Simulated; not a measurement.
All-electron atom: Cm4+ in [Rn] 5f6 (the NIST ground configuration). Calculated with a radial shooting solver on a logarithmic mesh with Libxc functionals: scalar-relativistic Kohn-Sham, PBEsol, spin-polarised, spherical densities, finite nucleus; open shells are filled with parallel spins first (spin-orbit coupling, left out, can overturn this in heavy ions); Fermi nuclear charge, rms radius 5.8153 fm.

Normalised radial functions P(r) = r R(r), r in bohr:

r	5d up
0.002241	0.0003
0.003014	0.0006
0.004019	0.0013
0.005404	0.0028
0.007208	0.0059
0.009613	0.0122
0.01292	0.0253
0.01724	0.0499
0.02318	0.0963
0.03091	0.1721
0.04156	0.2872
0.05543	0.4204
0.07452	0.5187
0.0994	0.4674
0.1326	0.1694
0.1782	-0.3413
0.2377	-0.7177
0.3196	-0.5476
0.4263	0.2103
0.5731	1.0507
0.7644	1.3028
1.028	0.9345
1.371	0.4296
1.828	0.1234
2.458	0.0190
3.278	0.0015
4.408	0.0000

5d up: eigenvalue -163.23 eV, 2 radial nodes at r = 0.147, 0.398 bohr, <r> = 0.803 bohr, 90 % of the charge inside 1.16 bohr.

Time and hardware: the run behind this took 0.45 s (wall time) on one thread (processor not recorded).
